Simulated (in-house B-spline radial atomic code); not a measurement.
# Solving the quasi-particle equation for 7s down of Fl⁷⁺

Configuration [Rn] 5f14 6d5 7s2, highest spin, start Hartree-Fock, empty levels kept to 640 hartree. Computed with an all-electron radial atomic-structure program (B-spline basis): all electrons, scalar-relativistic (spin-free one-electron X2C), finite nucleus, each spin shell either full or empty, empty states to l = 9 with an (l + 1/2)⁻⁴ tail; G0W0 by contour deformation at full frequency.

The configuration is carried over from the isoelectronic series.

Without the two-electron picture change, the correlation of inner shells comes somewhat too large for so heavy an element.

At the mean-field level ε = -93.684 eV the matrix elements are Σx = -20.819 eV, v_xc = -20.819 eV and Σc(ε) = -3.089 eV, and the slope of the correlation self-energy is dΣc/dω = -0.1427. The quasi-particle energy solves E = ε + Σx − v_xc + Σc(E).

Question: What does the linearised equation give?

Answer: Z = 1/(1 − dΣc/dω) = 1/1.1427 = 0.8751. The first-order shift is Σx − v_xc + Σc(ε) = -20.819 − (-20.819) + (-3.089) = -3.089 eV, so E ≈ ε + Z × shift = -93.684 + 0.8751 × (-3.089) = -96.387 eV.

Question: How does that compare with the full solution and with static screening?

Answer: Solving the equation at full frequency dependence gives E = -96.504 eV, where Σc = -2.820 eV and the weight is 0.937; the linearised value is off by 117 meV. Leaving Z out would give -96.773 eV. Static COHSEX puts -5.694 eV in place of Σc and gives -99.378 eV, 2.87 eV deeper.

The calculation behind this took 6 s on one thread of Arm Neoverse V1. The host was shared with other jobs, which can slow a run.
